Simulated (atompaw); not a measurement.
## PBEsol PAW (atompaw) dataset for cerium, scalar-relativistic all-electron reference.

- Element: cerium
- Generator: atompaw 4.2.0.5
- Type: PAW
- Functional: PBEsol
- Relativity: scalar-relativistic
- Frozen core: [Kr] 4d10 5s2
- Valence charge: 10
- Reference configuration: 4f1 5p6 5d1 6s2 6p0
- Partial waves: 6s (bound): rc 3.00 bohr; 6s channel at 0.6 Ry: rc 3.00 bohr; 5p (bound): rc 2.65 bohr; 6p (bound, empty): rc 3.00 bohr; 5d (bound): rc 3.00 bohr; 5d channel at 4.05 Ry: rc 3.00 bohr; 4f (bound): rc 1.40 bohr; 4f channel at 0.25 Ry: rc 1.40 bohr
- Local potential: troulliermartins scheme with l = 4 at 0.5 Ry, radius 2.85 bohr
- Core correction: smooth core density matched at 2.20 bohr
- Augmentation charge: sinc compensation charge, radius 2.80 bohr; PAW radius 3.00 bohr; waves and projectors: custom polynom gramschmidtortho

Problem. Estimate the cutoffs (Ry, on a coarse ladder) from which the occupation-weighted sum of valence levels, in a spherical-Bessel basis at the reference potential, stays within 10 and 1 mRy of its value at 400 Ry.

Solution. 60 Ry and 100 Ry.

Problem. What does a ghost test show?

Solution. Ghost state, extra bound levels that the all-electron valence spectrum of the same l lacks: s at -43.3 eV. A true bound ghost makes a file unfit for plane-wave use.

Problem. Is the overlap operator S = 1 + Σ q|β⟩⟨β| positive definite (Bessel basis up to 400 Ry)?

Solution. Yes: its lowest eigenvalue is 0.48 (s channel).

Problem. Which valence shell sets the plane-wave cutoff?

Solution. 4f: its level needs 100 Ry to come within 1 mRy, against 12 Ry for 5p.

The atompaw run behind this took 18 s of wall time on one thread (processor not recorded).
